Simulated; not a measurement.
Which isomer of BrGeH3Si gives these data?

These gas-phase data were calculated for one isomer of BrGeH3Si at PBE0-D3(BJ)/def2-SVP (harmonic, unscaled wavenumbers; equilibrium rotational constants with average atomic masses):

| Property | Result |
| --- | --- |
| rotational constants | 7.618, 1.057, 0.9392 GHz |
| all wavenumbers above 1500 cm⁻¹ | 2135, 2134, 2121 |

Candidates:

(1) `[GeH3][Si]Br`, a singlet
(2) `[SiH3][Ge][Br]`, a singlet

Question: Which candidate do the data belong to? Where the bands don't settle it, estimate the moments of inertia from typical bond lengths.

Answer: Candidate (1). The rotational constants decide: (2) would give 4.269, 1.621, 1.191 GHz.

The same quantities for all candidates:

|  | rotational constants (GHz) | wavenumbers above 1500 cm⁻¹ | E above the lowest, PBE0-D3(BJ)/def2-SVP (kcal/mol) |
| --- | --- | --- | --- |
| (1) | 7.618, 1.057, 0.9392 | 2135, 2134, 2121 | 15.7 |
| (2) | 4.269, 1.621, 1.191 | 2218, 2213, 2198 | 0.0 |

Programs: an electronic-structure code.

Run times: 4 timed runs behind this (inputs of 6 atoms) took 20 to 70 s of wall time each, on 2 threads of Intel Xeon Platinum 8259CL (Skylake/Cascade Lake). The hosts were shared, and the program was a development build.
